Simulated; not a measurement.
Reactions of `N=[CH][Al]([SH])[Cl]`.

Gas-phase electronic energies from the program, PBE0-D4/def2-TZVP geometries. CCSD(T)/CBS is the MP2 limit (def2-TZVPP, def2-QZVPP) plus CCSD(T) − MP2 in def2-TZVPP, frozen cores. This one scheme is used for every species. DFT in def2-TZVPP. For Br outer-core shells are correlated without core-valence functions, which leaves a few kJ/mol of doubt a bond. Scalar relativity is left out up to krypton. One conformer a species, not always the lowest.

```tsv
reaction	PBE0-D4 (kJ/mol)	CCSD(T)/CBS(def2) (kJ/mol)
`N=[CH][Al]([SH])[Cl]` + `BC(C)F` → `[F][Al]([SH])[Cl]` + `BC(C)C=N`	-244	-256
`N=[CH][Al]([SH])[Cl]` + `CC(O)F` → `[OH][Al]([SH])[Cl]` + `CC(F)C=N`	-162	-171
`N=[CH][Al]([SH])[Cl]` + `B[Si](Cl)(Cl)Cl` → `[BH2][Al]([SH])[CH]=N` + silicon tetrachloride	89	89
`N=[CH][Al]([SH])[Cl]` + `[AlH2][SH]` → `[SH][Al]([SH])[Cl]` + `N=[CH][AlH2]`	16	13
`N=[CH][Al]([SH])[Cl]` + `FBr` → `[SH][Al]([Cl])[Br]` + `N=CF`	-383	-380
`N=[CH][Al]([SH])[Cl]` + `NB(F)S` → `[NH2][Al]([SH])[Cl]` + `N=CB(F)S`	9	2
`N=[CH][Al]([SH])[Cl]` + `F[SiH2]NC[SiH3]` → `N=[CH][Al]([F])[SH]` + `[SiH3]CN[SiH2]Cl`	10	10
`N=[CH][Al]([SH])[Cl]` + `C[SiH2]N` → `[CH3][Al]([SH])[Cl]` + `N=C[SiH2]N`	-9	-9
`N=[CH][Al]([SH])[Cl]` + `C=C[SiH2]Cl` → `[SH][Al]([Cl])[Cl]` + `C=C[SiH2]C=N`	-54	-56
```

Largest T1 diagnostic: 0.014, for `N=CB(F)S`.

Wall-clock times of runs on species here (2 to 13 atoms): PBE0-D4/def2-TZVPP single point (28 runs), 0.45 to 10 s each; PBE0-D4/def2-TZVP vibrational analysis (21 runs), 7 s to 3.9 min each. They ran on 2 to 4 threads of various AMD EPYC, Arm Neoverse and Intel Xeon processors (where recorded). Some hosts were shared with other jobs. The program was a development build.
